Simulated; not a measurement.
Question: These are the eigenvalues of the occupied orbitals of an atom or ion with whole-number occupations (eV). Calculated with a radial shooting solver on a logarithmic mesh with Libxc functionals: non-relativistic Kohn-Sham, LDA (Slater exchange, Perdew-Wang correlation), spin-unpolarised, spherical densities, point nucleus.

orbital  eigenvalue
1s        -85943.99
2s        -15306.54
2p        -14797.28
3s        -4330.487
3p        -4085.886
3d        -3628.435
4s        -1584.071
4p        -1474.055
4d        -1270.459
4f        -994.2904

Which element is it, and in what charge state? The configuration may be excited.

Answer: Z = 85, astatine, charge +28: At28+ in [Kr] 4d10 4f11. The list shows which subshells hold electrons but not how many an open one holds; the 1s level, -3158.4 hartree, gives Z - s = 79.5 by -(Z - s)^2/2, which with screening narrows Z to a few neighbours, and the depths of the outer levels then fix element, charge and occupations together.

The calculation behind this took 0.11 s (wall time) on one thread (processor not recorded).
